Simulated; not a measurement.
Cost and result for the atomization energy of CH₃BClFO (`OBC(F)Cl`) (8 atoms, 7 bonds).

Total charge 0; spin multiplicity 1. The geometry is a stationary point of PBE0-D4/def2-TZVP. It is one conformer, not always the lowest. Program: an electronic-structure code. All runs use 2 threads of an Arm Neoverse V1 on a shared host. Times are those of one run each, without the atoms' runs, and a repeat can differ threefold. Electronic energies, without spin–orbit coupling; frozen cores. CCSD(T)/CBS adds CCSD(T) − MP2 in def2-TZVPP to the MP2 limit, and its time is that of the two runs behind it. T1 = 0.013.

CCSD(T)/CBS is a level of theory with its own doubt, some kJ/mol a heavy atom from the limit and from the frozen cores, so smaller differences don't rank the functionals.

```tsv
level	functions	wall time	atomization (kcal/mol)	difference from CCSD(T)/CBS	per bond
LDA (SPW92)/def2-TZVPP	208	1.4 s	854.0	128.9	18.4
revPBE-D4/def2-TZVPP	208	2.5 s	727.1	2.0	0.3
CAM-B3LYP-D4/def2-TZVPP	208	4 s	730.2	5.1	0.7
CCSD(T)/def2-SVP	89	4.5 s	687.2	-37.9	-5.4
r2SCAN-D4/def2-TZVPP (with forces)	208	6.5 s	732.6	7.5	1.1
r2SCANh-D4/def2-TZVPP	208	6.5 s	725.4	0.3	0.0
B2PLYP/def2-TZVPP	208	6.5 s	719.1	-6.0	-0.9
PBE-QIDH/def2-TZVPP	208	6.5 s	722.9	-2.2	-0.3
ωB97X-V/def2-TZVPP	208	10 s	727.7	2.6	0.4
B97M-V/def2-TZVPP	208	12 s	728.3	3.2	0.5
MP2/def2-QZVPP	388	22 s	741.4	16.3	2.3
CCSD(T)/def2-TZVPP	208	2.1 min	705.2	-19.9	-2.8
CCSD(T)/CBS(def2)	–	2.5 min	725.1	0.0	0.0
```

At CCSD(T), def2-SVP lies −37.9 kcal/mol from the extrapolated value and def2-TZVPP −19.9 kcal/mol: correlation converges slowly with the basis, and small sets miss more of it in the bonded molecule than in its fragments. From PBE to PBE0 (25 % exact exchange), in def2-TZVPP and without D4, the atomization energy moves by −20.1 kcal/mol: exact exchange takes away binding that semilocal exchange gives to molecules. In def2-TZVPP, CCSD(T) changes the Hartree–Fock value by +184.4 kcal/mol (the triples alone add +13.4 kcal/mol) and MP2 changes it by +208.9 kcal/mol; breaking electron pairs costs correlation energy, which Hartree–Fock lacks.
